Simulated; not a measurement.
The cluster B7C2⁻, 9 atoms. Hardware: 4 threads of Arm Neoverse V2 on a shared host.

Correlated methods freeze 9 core orbitals.

**Question.** How many basis functions does each of these runs have, and roughly what does it cost? PBE0-D4/def2-TZVPD, charge -1 singlet, energy, from earlier orbitals; PBE-QIDH/def2-TZVPD, charge -1 singlet, energy, from earlier orbitals; CCSD(T)/def2-SVPD, charge -1 singlet, energy, from earlier orbitals; B3LYP-D4/def2-SVPD, charge -1 singlet, relaxation, 6 steps; HF/def2-TZVPD, charge -1 singlet, energy, from earlier orbitals; MP2/def2-TZVPD, charge -1 singlet, energy, from earlier orbitals; PBE-D4/def2-TZVPD, charge -1 singlet, energy and forces, from earlier orbitals; HF/STO-3G, charge -1 singlet, energy; HSE06-D4/def2-TZVPD, charge -1 singlet, energy, from earlier orbitals; r2SCAN-D4/def2-TZVPD, charge -1 singlet, energy, from earlier orbitals.

**Answer.** Other jobs shared the machine, so times can vary by a factor of up to 3. A dash marks memory too small to be measured apart from the calling script's.

| run | functions | fitting or Cholesky vectors | wall time | peak host memory (GiB) |
| --- | --- | --- | --- | --- |
| HF/STO-3G, charge -1 singlet, energy | 45 | 675 | 0.35 s | – |
| PBE-D4/def2-TZVPD, charge -1 singlet, energy and forces, from earlier orbitals | 333 | 1503 | 4.7 s | – |
| HSE06-D4/def2-TZVPD, charge -1 singlet, energy, from earlier orbitals | 333 | 1503 | 6.5 s | 1.1 |
| PBE0-D4/def2-TZVPD, charge -1 singlet, energy, from earlier orbitals | 333 | 1503 | 7.5 s | 0.96 |
| r2SCAN-D4/def2-TZVPD, charge -1 singlet, energy, from earlier orbitals | 333 | 1503 | 8 s | 0.56 |
| B3LYP-D4/def2-SVPD, charge -1 singlet, relaxation, 6 steps | 180 | 1451 | 16 s | – |
| HF/def2-TZVPD, charge -1 singlet, energy, from earlier orbitals | 333 | 2159 | 19 s | 1.9 |
| PBE-QIDH/def2-TZVPD, charge -1 singlet, energy, from earlier orbitals | 333 | 2061 | 23 s | 1.6 |
| MP2/def2-TZVPD, charge -1 singlet, energy, from earlier orbitals | 333 | 2061 | 48 s | 1.6 |
| CCSD(T)/def2-SVPD, charge -1 singlet, energy, from earlier orbitals | 180 | 1797 | 69 s | 2.2 |
